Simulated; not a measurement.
# Ligand exchange: Si(CH3)2F2 + CH3FO → Si(CH3)F3 + C2H6O

Species: Si(CH3)2F2, singlet; CH3FO `OCF`, singlet; Si(CH3)F3 (methyltrifluorosilane), singlet; C2H6O (ethanol) `CCO`, singlet. The partners trade CH3 for F: Si–CH3 and C–F bonds give way to Si–F and C–CH3.

Shapes, held fixed at every level: PBE0-D4/def2-TZVP. Flexible molecules stand in one conformer, not always the lowest. Programs: an electronic-structure code. The zero-point and thermal change to 298 K, harmonic and unscaled (PBE0-D4/def2-TZVP), is +2.9 kJ/mol.

Q: Estimate ΔH(298 K) of this reaction.

A: The highest level, CCSD(T)/CBS estimate, gives ΔH(298 K) = -160.2 kJ/mol; the levels span -161.4 to -137.8. The column of differences is taken from that level and isn't an error. No measured value is set beside it here. The CBS estimate extrapolates MP2 from def2-TZVPP and def2-QZVPP and adds CCSD(T) − MP2 in the triple-zeta set, cores frozen.

| level | kind | ΔH(298 K) (kJ/mol) | less CCSD(T)/CBS estimate |
| --- | --- | --- | --- |
| HF/def2-TZVPP | Hartree–Fock | -161.4 | -1.2 |
| PBE-D4/def2-TZVPP | GGA | -137.8 | +22.4 |
| BHLYP-D4/def2-TZVPP | global hybrid | -155.0 | +5.2 |
| r2SCAN0-D4/def2-TZVPP | global hybrid | -153.3 | +6.9 |
| wB97X-V/def2-TZVPP | range-separated hybrid | -147.3 | +12.9 |
| MP2/def2-SVP | perturbation theory | -146.3 | +13.9 |
| CCSD/def2-TZVPP | coupled cluster or CI | -159.1 | +1.1 |
| CCSD(T)/CBS estimate | coupled cluster or CI | -160.2 | 0.0 |

Run times: 28 of the runs behind this (inputs of 6 to 11 atoms) took 0.6 s to 2.7 min of wall time each (median 3.2 s), on 2 to 4 threads of Arm Neoverse V2 (where recorded). For example: PBE-D4/def2-TZVPP single point (4 runs), 0.85 to 2.3 s each; PBE0-D4/def2-TZVP vibrational analysis (4 runs), 24 s to 2 min each. This isn't a like-for-like benchmark. Some hosts were shared, so the times are rough. The program was a development build.
